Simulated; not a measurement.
Po1.25+, 82.75 electrons, occupied as [Hg] 6p(up 2, down 0.75) (fractional occupations, a model configuration). Method: scalar-relativistic Kohn-Sham, BLYP, spin-polarised, spherical densities, finite nucleus; Fermi nuclear charge, rms radius 5.5628 fm; computed with a radial shooting solver on a logarithmic mesh with Libxc functionals.

Normalised radial functions P(r) = r R(r), r in bohr:

r,6s up,6p down
0.002018,0.0625,0.0034
0.002349,0.0681,0.0043
0.002735,0.0736,0.0055
0.003184,0.0790,0.0070
0.003706,0.0840,0.0089
0.004315,0.0883,0.0114
0.005023,0.0915,0.0144
0.005847,0.0932,0.0181
0.006753,0.0928,0.0225
0.007862,0.0898,0.0281
0.009152,0.0834,0.0348
0.01065,0.0729,0.0427
0.0124,0.0578,0.0519
0.01444,0.0377,0.0622
0.01681,0.0126,0.0733
0.01957,-0.0170,0.0847
0.02278,-0.0495,0.0955
0.02652,-0.0826,0.1043
0.03088,-0.1124,0.1092
0.03595,-0.1342,0.1081
0.04185,-0.1427,0.0987
0.04872,-0.1323,0.0788
0.05671,-0.0997,0.0473
0.06602,-0.0445,0.0049
0.07686,0.0278,-0.0447
0.08948,0.1055,-0.0947
0.1042,0.1704,-0.1347
0.1213,0.2017,-0.1527
0.1412,0.1815,-0.1381
0.1643,0.1035,-0.0861
0.1913,-0.0202,-0.0023
0.2227,-0.1567,0.0956
0.2593,-0.2592,0.1794
0.3019,-0.2824,0.2187
0.3514,-0.2025,0.1914
0.4091,-0.0320,0.0948
0.4763,0.1787,-0.0497
0.5545,0.3567,-0.2013
0.6455,0.4322,-0.3117
0.7514,0.3656,-0.3407
0.8678,0.1762,-0.2761
1.01,-0.1102,-0.1193
1.176,-0.4131,0.0961
1.369,-0.6604,0.3245
1.594,-0.8040,0.5217
1.856,-0.8287,0.6550
2.16,-0.7498,0.7086
2.515,-0.6030,0.6843
2.928,-0.4317,0.5984
3.408,-0.2738,0.4756
3.968,-0.1524,0.3425
4.619,-0.0734,0.2215
5.378,-0.0300,0.1266
6.26,-0.0101,0.0628
7.288,-0.0028,0.0266
8.485,-0.0006,0.0094

6s up: eigenvalue -27.313 eV, 5 radial nodes at r = 0.0180, 0.0727, 0.187, 0.419, 0.956 bohr, <r> = 2.01 bohr, 90 % of the charge inside 2.90 bohr. 6p down: eigenvalue -14.445 eV, 4 radial nodes at r = 0.0671, 0.192, 0.453, 1.10 bohr, <r> = 2.61 bohr, 90 % of the charge inside 3.84 bohr.

The run behind this needed 0.4 s of wall time on one thread (processor not recorded).
